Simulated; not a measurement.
Results of a calculation; reference values are marked as such.
Mn4+, configuration [Ne] 3p6 3d3 4p2 (not the ground configuration).

Code: a radial shooting solver on a logarithmic mesh with Libxc functionals. Model: scalar-relativistic Kohn-Sham, LDA (Slater exchange, Perdew-Wang correlation), spin-polarised, spherical densities, finite nucleus; open shells are filled with parallel spins first; Fermi nuclear charge, rms radius 3.7057 fm.

Energy parts (hartree):
total: -1143.91619
kinetic: 1156.14563
electron-nucleus: -2673.57725
Hartree: 420.46350
exchange-correlation: -46.94807

Orbitals (lengths in bohr, moments of r in powers of bohr; r(max) is where P^2 peaks):
orbital	occ.	eigenvalue (hartree)	<r^4>	<1/r>	r(max)
1s up	1	-239.0704	0.00006438	24.88	0.03994
1s down	1	-239.0627	0.00006437	24.88	0.03994
2s up	1	-30.56757	0.01497	5.293	0.2329
2s down	1	-30.48084	0.01484	5.303	0.2327
2p up	3	-26.43566	0.01152	5.199	0.1883
2p down	3	-26.36528	0.01139	5.208	0.1881
3p up	3	-4.89746	1.083	1.644	0.7253
3p down	3	-4.71948	1.105	1.634	0.7276
3d up	3	-3.04336	1.633	1.424	0.6736
3d down	0	-2.86296	1.704	1.414	0.6787
4p up	2	-1.55785	39.73	0.6255	1.995
4p down	0	-1.42758	44.93	0.6105	2.020

The highest occupied level is 4p up at -42.391 eV. The configuration is held as typed, so some empty levels lie below it. The density falls to 0.001 e/bohr^3 at r = 3.59 bohr. Spin moment in Bohr magnetons: 5. The spin density at the nucleus is -2.321 e/bohr^3 (1s -0.272, 2s -2.048). Summed over all electrons, <r^2> = 18.76 bohr^2, which gives a Langevin (diamagnetic) susceptibility term of -14.9 x 10^-6 cm^3/mol. The electron density at the nucleus is 1.302e+04 e/bohr^3 (large components only).

Run time: the run behind this took 0.15 s (wall time) on one thread of Arm Neoverse N1. The host was shared, so the time is rough.
